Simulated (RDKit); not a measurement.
A run for RDKit: UFF on H2O2Pb (SMILES [OH][Pb][OH]), a point of a torsion scan.

```python
from rdkit import Chem
from rdkit.Chem import AllChem, rdDetermineBonds

blocks = [
'''5

O     1.39090479    0.36007286   -0.67411235
Pb   -0.43542541   -0.74218903   -0.42407811
O    -1.27630862   -0.23194495   -2.30150945
H     2.22282121    0.11601930   -0.28006784
H    -0.82192007    0.33507380   -2.91772046
''',
]
mol = None
for b in blocks:
    f = Chem.MolFromXYZBlock(b)
    rdDetermineBonds.DetermineBonds(f, charge=0)
    mol = f if mol is None else Chem.CombineMols(mol, f)
Chem.SanitizeMol(mol)
print(Chem.MolToSmiles(Chem.RemoveHs(mol)))
ff = AllChem.UFFGetMoleculeForceField(mol, vdwThresh=100.0, ignoreInterfragInteractions=False)
e = ff.CalcEnergy()
print(f'UFF energy {e:.6f} kcal/mol')
```

Output:

```
UFFTYPER: Warning: hybridization set to SP3 for atom 1
UFFTYPER: Unrecognized atom type: Pb3+3 (1)
[H]/[O+]=[Pb-]\[OH]
UFF energy 3.639724 kcal/mol
```

The run finished, but UFF has no parameters for the atom type given to lead (Pb3+3), so the energy can't be trusted. Bond perception also assigned a charge-separated O⁺=Pb⁻ double bond in place of one of the two Pb–O single bonds.

Cost: roughly 0.010 core-seconds.
